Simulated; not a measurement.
Results of a calculation; reference values are marked as such.
Species: Fl. Configuration: [Rn] 5f14 6d10 7s2 7p2 (a chosen configuration; the ground configuration is not known). Code: a radial shooting solver on a logarithmic mesh with Libxc functionals. Model: scalar-relativistic Kohn-Sham, PBEsol, spin-unpolarised, spherical densities, point nucleus.

Normalised radial functions P(r) = r R(r), r in bohr:

r,5d,6d
0.0007172,0.0000,0.0000
0.0009876,0.0001,0.0000
0.001371,0.0002,0.0001
0.001903,0.0005,0.0002
0.002621,0.0011,0.0004
0.003638,0.0026,0.0009
0.005011,0.0058,0.0021
0.006956,0.0131,0.0047
0.009579,0.0286,0.0103
0.0133,0.0616,0.0222
0.01846,0.1264,0.0454
0.02542,0.2380,0.0855
0.03529,0.4101,0.1471
0.0486,0.5978,0.2136
0.06746,0.6763,0.2395
0.0929,0.4326,0.1480
0.129,-0.2250,-0.0905
0.179,-0.8687,-0.3102
0.2465,-0.6953,-0.2125
0.3422,0.4627,0.2261
0.4713,1.4701,0.4726
0.6543,1.3754,0.0854
0.901,0.6568,-0.5868
1.251,0.1583,-0.9253
1.736,0.0176,-0.7625
2.391,0.0008,-0.4212
3.319,0.0000,-0.1564
4.571,0.0000,-0.0390
6.346,0.0000,-0.0053
8.739,0.0000,-0.0004
12.13,0.0000,0.0000

5d: eigenvalue -309.55 eV, 2 radial nodes at r = 0.117, 0.306 bohr, <r> = 0.572 bohr, 90 % of the charge inside 0.823 bohr. 6d: eigenvalue -17.107 eV, 3 radial nodes at r = 0.116, 0.293, 0.682 bohr, <r> = 1.55 bohr, 90 % of the charge inside 2.31 bohr.

Run time: the run behind this took 0.24 s of wall time on one thread (processor not recorded).
